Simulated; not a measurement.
**Ligand exchange: C4H11N + KSH → C4H10S + KNH2**

Species: C4H11N `CCCCN`, singlet; KSH `[SH][K]`, singlet; C4H10S (1-butanethiol) `CCCCS`, singlet; KNH2 `[NH2][K]`, singlet. The partners trade NH2 for SH: C–NH2 and K–SH bonds give way to C–SH and K–NH2.

Shapes, held fixed at every level: PBE0-D4/def2-TZVP. Flexible molecules stand in one conformer, not always the lowest. Programs: an electronic-structure code. Electronic energies: no zero-point or thermal term.

Q: Estimate ΔE of this reaction.

A: The highest level, CCSD(T)/def2-TZVPP, gives ΔE = +126.0 kJ/mol; the levels span +120.9 to +151.4. The column of differences is taken from that level and isn't an error. No measured value is set beside it here. Correlated rows may include outer-core shells of K, which these sets cover unevenly.

| level | kind | ΔE (kJ/mol) | less CCSD(T)/def2-TZVPP |
| --- | --- | --- | --- |
| HF/def2-TZVPP | Hartree–Fock | +151.4 | +25.4 |
| r2SCAN-D4/def2-TZVPP | meta-GGA | +124.5 | -1.5 |
| wB97M-V/def2-TZVPP | range-separated hybrid | +126.2 | +0.2 |
| wB97X-V/def2-TZVPP | range-separated hybrid | +127.9 | +1.9 |
| B2PLYP/def2-TZVPP | double hybrid | +122.3 | -3.7 |
| MP2/def2-TZVPP | perturbation theory | +120.9 | -5.1 |
| CCSD/def2-TZVPP | coupled cluster or CI | +130.0 | +4.0 |
| CCSD(T)/def2-TZVPP | coupled cluster or CI | +126.0 | 0.0 |

Run times: 23 timed runs behind this (inputs of 3 to 16 atoms) took 2 s to 18 min of wall time each (median 5.5 s), on 2 to 4 threads of various AMD EPYC, Arm Neoverse and Intel Xeon processors (where recorded). Some hosts were shared, and the program was a development build.
